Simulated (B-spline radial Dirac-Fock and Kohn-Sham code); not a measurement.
In the model described below, an M2 (3p1/2) vacancy in the Md atom, configuration 1s2 2s2 2p6 3s2 3p6 3d10 4s2 4p6 4d10 4f14 5s2 5p6 5d10 5f13 6s2 6p6 6d2 (not the ground configuration), lives for 0.039 fs, which corresponds to a natural width of 16.9 eV. Out of 1000 such holes, about 13 decay by emitting a photon, 870 by a Coster-Kronig transition that moves the hole within the M shell, and the rest by ordinary Auger emission. The strongest X-ray line is M2-N4 at 5899.1 eV, with 44 % of the radiative rate. The strongest electron group is M2-M4N7 (its energy is left out as unreliable), with 25 % of the non-radiative rate. The Coster-Kronig yields by final subshell (the deeper hole where both stay in the shell) are M3 0.101, M4 0.664, M5 0.105. Independent-particle models tend to overestimate Coster-Kronig rates.

Input file task.json (cfg lists n, l and occupation; rrms is the nuclear radius in fm):

```json
{"items": [{
  "Z": 101,
  "q": 0,
  "cfg": [[1, 0, 2], [2, 0, 2], [2, 1, 6], [3, 0, 2], [3, 1, 6], [3, 2, 10], [4, 0, 2], [4, 1, 6], [4, 2, 10], [4, 3, 14], [5, 0, 2], [5, 1, 6], [5, 2, 10], [5, 3, 13], [6, 0, 2], [6, 1, 6], [6, 2, 2]],
  "A": 258,
  "rrms": 5.8921,
  "do": ["binding", "quiet", "decay"],
  "holes": ["K", "L1", "L2", "L3", "M1", "M2", "M3", "M4", "M5", "N1", "N2", "N3", "N4", "N5", "N6", "N7"]
}]}
```

Run with: `python xray_run.py task.json out`

Calculated with a B-spline atomic structure program, using independent-particle radiative and Coulomb Auger rates from relativistic LDA hole-state orbitals, with Dirac-Fock energies.
